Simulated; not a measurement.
Input file for `O[SiH]([GeH3])[CH2][GaH2]`:

```yaml
crystal:
  periodic: [false, false, false]
  atoms:
    - {symbol: O, position_ang: [-0.898778, 0.885828, 0.928868]}
    - {symbol: Si, position_ang: [0.613699, 0.569606, 0.208044]}
    - {symbol: Ge, position_ang: [1.508374, -1.437455, 1.130695]}
    - {symbol: C, position_ang: [0.005548, 0.470092, -1.521549]}
    - {symbol: Ga, position_ang: [-1.952678, 0.600153, -1.022534]}
    - {symbol: H, position_ang: [-1.071929, 0.835423, 1.869946]}
    - {symbol: H, position_ang: [1.511340, 1.712765, 0.536235]}
    - {symbol: H, position_ang: [1.467620, -1.403620, 2.671494]}
    - {symbol: H, position_ang: [0.701737, -2.661208, 0.663793]}
    - {symbol: H, position_ang: [2.973469, -1.627790, 0.702919]}
    - {symbol: H, position_ang: [0.332381, 1.302896, -2.145255]}
    - {symbol: H, position_ang: [0.238581, -0.472566, -2.017454]}
    - {symbol: H, position_ang: [-2.694843, 1.968970, -1.220188]}
    - {symbol: H, position_ang: [-2.734490, -0.743105, -0.785026]}
basis:
  gaussian: {orbitals: def2-TZVPP}
correlation: {method: ccsd_t}
output: {orbitals: {seedname: orbitals}}
```

```sh
$ dft run in.yaml --threads 2 --pin off --events-out ev --progress --plain --max-ram 32768MiB --backend cuda --devices 0, --max-vram 18GiB
```

The program prints (abridged):

```
Functional definition: HF
1946 factors; integrals over basis functions are off by at most 1.1e-3 eV
mean field evaluation 1: about -119878.2954 eV, gradient 4.4e1 eV
mean field evaluation 2: about -119878.5201 eV, gradient 4.4e1 eV
mean field evaluation 4: about -119883.0892 eV, gradient 4.4e0 eV
mean field evaluation 8: about -119883.1677 eV, gradient 2.5e-1 eV
mean field -119883.16805786 eV, -4405.6251663964 hartree, gradient 1.7e-6 eV, S^2 0.000000; 0 other end points of the search recorded, 0 dependent functions left out
25 core orbitals not correlated: weight in the atoms' cores, before any rotation towards them, 1.000 or more for the frozen orbitals, at most 0.000 for the correlated occupied ones
reference -119883.16805786 eV, -4405.6251663964 hartree; 25, 25 occupied and 276, 276 virtual orbitals, 1946 factors
second order -28.39476560 eV of doubles, -0.00000000 eV of singles
cycle   1  -28.47251065 eV  change   -7.8e-2 eV  update   1.3e-1
cycle   2  -29.41565721 eV  change   -9.4e-1 eV  update   3.9e-2
cycle   3  -29.55886115 eV  change   -1.4e-1 eV  update   1.9e-2
cycle   4  -29.54231786 eV  change    1.7e-2 eV  update   4.2e-3
cycle   5  -29.54117152 eV  change    1.1e-3 eV  update   1.7e-3
cycle   6  -29.54113019 eV  change    4.1e-5 eV  update   4.5e-4
cycle   7  -29.54083289 eV  change    3.0e-4 eV  update   1.7e-4
cycle   8  -29.54080458 eV  change    2.8e-5 eV  update   5.6e-5
perturbative correction -1.12594481 eV, -0.0413777086 hartree
Total energy: -119913.83480724 eV, -4406.7521486497 hartree
```

Run time 13 s (2 threads of an AMD EPYC 7R13 on a shared host and a share of an NVIDIA H100 80 GB); peak host memory 1.4 GiB.

The correlation energy is -30.667 eV, 3.7 % of it from (T); the T1 diagnostic reads 0.0125.
